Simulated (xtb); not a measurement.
CuF, singlet, geometry from GFN2-xTB (such geometries of metal compounds can be far from the true shape). Base run: GFN1-xTB in xtb.

Here is a job for xtb.
```
$ xtb mol.xyz --gfn 1 --chrg 0 --uhf 0 --json

# file mol.xyz
2

Cu    -0.00000000    -0.00000000    -0.40615773
F      0.00000000     0.00000000     1.30873047
```

The base run was repeated with changes; each row names its change, and settings that it needs were set with it.

```tsv
change	ΔE vs base (eV)	SCF cycles	dipole (D)
base	0.00	7	5.34
charge = -1; multiplicity = 2	-4.63	8	-
charge = 1; multiplicity = 2	14.82	10	-
charge = 0; multiplicity = 3	3.07	7	2.01
charge = 0; multiplicity = 5	10.19	7	1.97
charge = 1; multiplicity = 4	17.81	11	-
charge = 2; multiplicity = 1	37.35	12	-
```

All states are at the same geometry, so the differences are vertical. In GFN-xTB differences between charges lack an empirical shift and aren't ionisation energies, and spin states lack spin polarisation.
